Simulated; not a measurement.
Th87+, 3 electrons, occupied as [He] 2s1. All-electron calculation, non-relativistic Kohn-Sham, PBE, spin-polarised, spherical densities, point nucleus; open shells are filled with parallel spins first (spin-orbit coupling, left out, can overturn this in heavy ions); relativity is left out, which matters for an element this heavy. Program: a radial shooting solver on a logarithmic mesh with Libxc functionals.

Normalised radial functions P(r) = r R(r), r in bohr:

```
   r/bohr * 1s up, o 1s down (the largest magnitude, 6.96, reaches the edge; | marks zero, & curves that meet)
0.0006118 |       &
0.0007413 |        &
0.0008982 |          &
 0.001088 |            &
 0.001308 |               &
 0.001585 |                 &
 0.001921 |                     &
 0.002327 |                        &
  0.00282 |                            &
 0.003417 |                                 &
  0.00414 |                                     &
 0.005016 |                                          &
 0.006029 |                                              &
 0.007306 |                                                  &
 0.008852 |                                                     &
  0.01073 |                                                      &
    0.013 |                                                     &
  0.01575 |                                                  &
  0.01908 |                                             &
  0.02312 |                                      &
  0.02779 |                              &
  0.03367 |                     &
   0.0408 |             &
  0.04943 |       &
   0.0599 |   &
  0.07258 |&
  0.08794 &
   0.1066 &
   0.1281 &
   0.1552 &
    0.188 &
   0.2278 &
```

1s up: eigenvalue -107627 eV, 0 radial nodes, <r> = 0.0167 bohr, 90 % of the charge inside 0.0297 bohr. 1s down: eigenvalue -107601 eV, 0 radial nodes, <r> = 0.0167 bohr, 90 % of the charge inside 0.0297 bohr.

Cost: the run behind this took 0.03 s on one thread (processor not recorded).
